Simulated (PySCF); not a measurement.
**At: ionisation energy**

At [Xe] 4f14 5d10 6s2 6p5 (2P) → At⁺ [Xe] 4f14 5d10 6s2 6p4 (3P), as a difference of total energies. Calculation: PySCF 2.14, in x2c-QZVPPall (16s10p9d6f1g, 142 functions); scalar relativity by spin-free X2C-1e. The calculations carry no spin-orbit coupling.

```json
{"method": "UHF", "ionisation energy (eV)": "8.981"}
{"method": "r2SCAN0", "ionisation energy (eV)": "9.957"}
{"method": "BP86", "ionisation energy (eV)": "10.118"}
```

Spin-orbit coupling is strong in these open shells (close to jj coupling). The scalar numbers leave it out and a first-order estimate fails, so it can dominate the gap to the real levels.

For comparison: 9.318 eV (measured; NIST Atomic Spectra Database, ionization energies).
